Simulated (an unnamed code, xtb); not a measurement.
Pulling on the Ga1–H2 bond in FGaH4O (SMILES O.[F][GaH2]) (multiplicity 1 held, fragments rigid). Energies count from the point at 1.557 Å.
Geometry at that point (charge 0, multiplicity 1):
```xyz
7

Ga     0.355    -0.419    -0.046
H      0.628    -1.193     1.278
H      1.267    -0.187    -1.296
F     -1.414    -0.283    -0.433
O      0.038     1.628     0.612
H     -0.908     1.600     0.386
H      0.442     2.302     0.050
```

R- and RO- levels are restricted; in cc, def2 and unpolarised 6-31G sets they are followed outwards from rest. Unrestricted levels (U-) break spin symmetry where that is lower. Curves can end on different states.

Correlated levels freeze the cores. Filled d and f shells under p-block atoms count as core.

Run with the unnamed code (Gaussian basis) for Hartree–Fock, density functionals and correlated methods; xtb for the GFN methods. Each number belongs to the level named beside it. The GFN methods have no spin term and hold the electronic entropy of 300 K.

### Question
One of these levels gives 448.0 kJ/mol for the energy at R = 4.984 Å. Which one is it?
A. R-SCS-MP2/cc-pVDZ
B. U-HF/cc-pVDZ
C. U-MP2/cc-pVDZ
D. GFN2-xTB

### Answer
A, R-SCS-MP2/cc-pVDZ. The others give 383.0 (GFN2-xTB), 282.3 (U-HF/cc-pVDZ), 337.1 (U-MP2/cc-pVDZ)

Doubts at one or more of the structures used: a spin-contaminated determinant (U-HF/cc-pVDZ, U-MP2/cc-pVDZ); a restricted determinant that unrestricted orbitals would lower (R-SCS-MP2/cc-pVDZ).

The unnamed code is a quantum-chemistry and plane-wave program.
